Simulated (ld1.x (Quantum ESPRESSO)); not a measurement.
# Tb: ultrasoft pseudisation with PBE, scalar-relativistic reference atom.

ld1.x (Quantum ESPRESSO) 7.5 input, shortened:

```
&input
   title='Tb', zed=65., rel=1, dft='PBE', iswitch=3,
   config='[Xe] 4f8 5d1 6s2 6p0'
 /
 &inputp
   pseudotype=3, tm=.true., lloc=-2, rcloc=2.15,
   nlcc=.true., rcore=1.74
 /
6
5S  1  0   2.00   0.00  1.70  1.95  0.0
6S  2  0   2.00   0.00  1.70  1.95  0.0
5P  2  1   6.00   0.00  2.00  2.45  0.0
6P  3  1   0.00   0.00  2.00  2.45  0.0
5D  3  2   1.00   0.00  1.65  1.95  0.0
5D  3  2   0.00   0.95  1.65  1.95  0.0
 &test
   configts(1)='5s2 5p6 5d1 6s2 6p0'
 /
```

All-electron outer shells of the reference configuration (PBE, scalar-relativistic, ld1.x):

| shell | level (eV) | outermost node (bohr) | outermost maximum (bohr) |
| --- | --- | --- | --- |
| 4d | -153.88 | 0.26 | 0.55 |
| 5s | -51.27 | 0.64 | 1.18 |
| 5p | -27.89 | 0.69 | 1.33 |
| 4f | -8.97 | – | 0.55 |
| 6s | -4.19 | 1.57 | 3.32 |
| 5d | -2.42 | 0.77 | 1.94 |
| 6p | -1.33 | 1.89 | 4.54 |

Task: Is the overlap operator S = 1 + Σ q|β⟩⟨β| positive definite (Bessel basis up to 400 Ry)?

Result: Yes: its lowest eigenvalue is 0.16 (s channel).

Its largest configuration-test error is +774 meV (5s2 5p6 5d1 6s1 6p0). Test run stopped at test 2 of 7 (negative rho).

A Bessel basis up to 400 Ry misses an occupied level by 0.68 Ry, so cutoffs and ghosts were not judged. The potential misses its own reference levels by up to 1.6 eV, so it is not fit for use.

Timing: the run behind this needed 1.6 s of wall time on one thread (processor not recorded).
